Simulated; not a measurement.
The gradient vanishes at this geometry of CH3S2 (charge +1).

```xyz
6

S      1.0210     0.7840    -0.0827
S      2.3627    -0.5316     0.0576
C     -0.6121     0.0435    -0.0049
H     -0.7189    -0.6774    -0.8319
H     -0.7200    -0.4873     0.9551
H     -1.3328     0.8687    -0.0931
```
Charge +1, spin multiplicity 1.

### Question
Is this stationary point a minimum or a saddle point for PBE-D3(BJ)/def2-TZVP, restricted? Give the evidence from the Hessian.

### Answer
First-order saddle, 124i cm⁻¹. Vibrational wavenumbers (cm⁻¹): 124i, 277, 642, 720, 794, 919, 1252, 1352, 1356, 2952, 3040, 3079. The lowest imaginary mode moves mainly H4, H5, H6. Stepping along it and relaxing lowers the energy by 0.032 eV: the bonds are kept (that point against this one: another conformation, H–C–S–S torsions 0/123° against 60/180°), and the point group is then Cs (minimum). The finite-difference Hessian keeps the D3 coordination weights fixed. Another start of this set ends 0.70 eV lower than the final point ([H]/[S+]=C\S; Cs).
